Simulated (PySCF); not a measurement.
CH3Cl3OTi, multiplicity 1. Atoms are numbered in the order given.

```xyz
9

Ti     0.0000     0.0000     0.0836
Cl     1.7918     1.0345     0.7727
Cl     0.0000    -2.0690     0.7727
Cl    -1.7918     1.0345     0.7727
O      0.0000     0.0000    -1.6250
C      0.0000     0.0000    -3.0149
H     -0.8979     0.5184    -3.3863
H      0.8979     0.5184    -3.3863
H      0.0000    -1.0369    -3.3863
```

Geometry optimised at PBE0-D3(BJ)/def2-SVP. The spin state was assumed, not searched. Other conformers were not sampled.

These are B3LYP/def2-TZVP (PySCF) values and carry that method's errors.

ESP charges are fitted to the potential on shells at 1.4 to 2.0 van der Waals radii. Atomic charges (e):

```
atom  meta-Löwdin    IAO  ESP fit
----  -----------  -----  -------
Ti1          1.20   1.22     0.34
Cl2         -0.35  -0.36    -0.14
Cl3         -0.35  -0.36    -0.14
Cl4         -0.35  -0.36    -0.14
O5          -0.44  -0.44    -0.04
C6          -0.10  -0.19    -0.30
H7           0.13   0.16     0.14
H8           0.13   0.16     0.14
H9           0.13   0.16     0.14
```
